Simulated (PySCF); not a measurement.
An unknown shows these calculated signals:

¹H NMR (600 MHz, computed): δ 6.18 (m, 1H), 5.95 (m, 1H), 5.94 (m, 1H), 5.93 (br s, 1H), 5.87 (m, 1H), 5.58 (m, 1H), 5.41 (br s, 1H), 2.92 (m, 1H), 2.78 (m, 1H).

¹³C{¹H} NMR (computed): δ 156.9 (C), 151.7 (C), 149.0 (C), 116.7 (CH2), 113.5 (CH2), 111.0 (CH2), 96.5 (CH), 43.1 (CH2).

Method: PBE0/pcSseg-1 with gauge-including orbitals, GFN2-xTB geometry, in PySCF (one computed conformer, relativity neglected, isolated molecule).

References, each an isolated molecule treated in the same way: TMS for ¹H, ¹³C.

Task: Which of these does the molecule contain: a non-aromatic C=C double bond, a CF3 group, a three-membered ring, an NH or NH2 group?

Result: 
- A non-aromatic C=C double bond: yes.
- A CF3 group: no.
- A three-membered ring: no.
- An NH or NH2 group: no.

The data belong to `C=C1C[C@H](F)C(=C)C1=C`, C8H9F; they needn't prove each group on their own.

Carbon signals by region: 6 in the sp2 and nitrile region (100–160 ppm), 1 at 50–100 ppm, 1 below 50 ppm.

Splittings by ¹⁹F in the carbon and heteronuclear signals aren't shown, as no couplings were computed. Shifts are as computed. Against solution values, carbons near 30 ppm lie about +3 ppm off and those near 130 ppm about +5 ppm. Of 1211 compounds with measured shifts, 218 miss one by over three times the rms of a fit or turn the order of signals round; such compounds aren't used in these exercises. No couplings were computed; multiplicities are counted from neighbouring protons, with m where these are inequivalent, close in shift, in a saturated or five-membered ring or joined by F or P, and br s for small geminal =CH2 splittings.

Run time: the PBE0/pcSseg-1 NMR shielding run behind this (18 atoms in its input) took 2.6 min (wall time) on one thread of Intel Xeon at 2.5 GHz, with a peak memory of 0.87 GiB. The host was shared with other jobs.
